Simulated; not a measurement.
Consider the redistribution: `N=[C](N)[InH2]` + `C[O][GeH3]` → `C[O][InH2]` + `N=[C](N)[GeH3]`.

Isolated molecules relaxed with PBE0-D4/def2-TZVP; ΔE leaves out vibrations. CBS: MP2 limit from def2 TZ/QZ plus the TZ coupled-cluster correction, frozen cores. Functionals use def2-TZVPP. def2 core potentials past Kr. For Ge, In outer-core shells are correlated without core-valence functions, which leaves a few kJ/mol of doubt a bond. Scalar relativity is left out up to krypton. Each species was taken in one conformer, which may not be the lowest.

Q: Is it downhill or uphill in electronic energy at CCSD(T)/CBS, and by how much? (An estimate is asked.)

A: The calculation gave: Downhill: ΔE = -2.8 kcal/mol.

Q: What do these levels give: r2SCAN-D4, ωB97X-V, PBE, CCSD(T)/def2-TZVPP, MP2/def2-QZVPP, SCS-MP2/def2-QZVPP? (Best estimate.)

A: The calculation gave: r2SCAN-D4 -2.9, ωB97X-V -1.7, PBE -3.1, CCSD(T)/def2-TZVPP -1.6, MP2/def2-QZVPP -2.1, SCS-MP2/def2-QZVPP -1.7 kcal/mol.

Largest T1 diagnostic among the species: 0.017.

In def2-TZVPP, CCSD(T) changes the Hartree–Fock value by −2.1 kcal/mol (the triples alone add −0.3 kcal/mol) and MP2 changes it by −2.0 kcal/mol. From PBE to PBE0 (25 % exact exchange), in def2-TZVPP and without D4, ΔE moves by +1.1 kcal/mol.

Wall-clock times of runs on species here (8 to 10 atoms): PBE0-D4/def2-TZVPP single point (4 runs), 1.4 to 4 s each; CCSD(T)/def2-TZVPP single point (4 runs), 28 s to 2.9 min each. They ran on 2 to 4 threads of Arm Neoverse V1 or Arm Neoverse V2 (where recorded). Some hosts were shared, so the times are rough. The program was a development build.
